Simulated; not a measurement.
Reactions of C2H10AlBSi (`C[SiH2][B](C)[AlH2]`).

Computed with an electronic-structure code on PBE0-D4/def2-TZVP structures; ΔE is electronic, products minus reactants. CCSD(T)/CBS is the MP2 limit (def2-TZVPP, def2-QZVPP) plus CCSD(T) − MP2 in def2-TZVPP, frozen cores. This one scheme is used for every species. DFT in def2-TZVPP. B3LYP here is the variant with VWN-RPA as its local correlation; programs differ in this. For Ge outer-core shells are correlated without core-valence functions, which leaves a few kJ/mol of doubt a bond. Scalar relativity is left out up to krypton. Each species was taken in one conformer, which may not be the lowest.

```csv
reaction,B3LYP-D4 (kJ/mol),CCSD(T)/CBS(def2) (kJ/mol)
`C[SiH2][B](C)[AlH2]` + `CC[SiH2]F` → `CC[SiH](F)[AlH2]` + `CB[SiH2]C`,-12,-11
`C[SiH2][B](C)[AlH2]` + `F[SiH](F)F` → `C[B](F)[AlH2]` + `C[SiH2][SiH](F)F`,6,19
`C[SiH2][B](C)[AlH2]` + `N=[C](N)[GeH3]` → `C[SiH2]C(=N)N` + `C[B]([AlH2])[GeH3]`,-30,-32
`C[SiH2][B](C)[AlH2]` + `BNC` → `CB[SiH2]C` + `CN[BH][AlH2]`,11,8
`C[SiH2][B](C)[AlH2]` + `O[SiH2][AlH2]` → `[AlH2][O][SiH2][AlH2]` + `CB[SiH2]C`,-190,-187
`C[SiH2][B](C)[AlH2]` + ethanol → `CCO[SiH2]C` + `C[BH][AlH2]`,-108,-107
`C[SiH2][B](C)[AlH2]` + `CBN` → `CBN[SiH2]C` + `C[BH][AlH2]`,-54,-57
`C[SiH2][B](C)[AlH2]` + `O[BH][GeH3]` → `C[SiH2]BO` + `C[B]([AlH2])[GeH3]`,0,-2
`C[SiH2][B](C)[AlH2]` + `N[SiH](O)F` → `C[SiH2][SiH](N)O` + `C[B](F)[AlH2]`,12,22
`C[SiH2][B](C)[AlH2]` + `CC(F)S[SiH3]` → `C[SiH2][B]([AlH2])[SiH3]` + `CSC(C)F`,88,86
```

Largest T1 diagnostic: 0.014, for `C[SiH2][B]([AlH2])[SiH3]`.

Wall-clock times of runs on species here (5 to 15 atoms): PBE0-D4/def2-TZVPP single point (26 runs), 0.85 to 6.5 s each on 2 to 4 threads, plus one NVIDIA H100 GPU for one of the runs; CCSD(T)/def2-TZVPP single point (26 runs), 3.2 s to 19 min each on 2 to 4 threads, plus one NVIDIA H100 GPU for 3 of the runs. They ran on various AMD EPYC, Arm Neoverse and Intel Xeon processors (where recorded). Some hosts and some GPUs were shared, and the program was a development build.
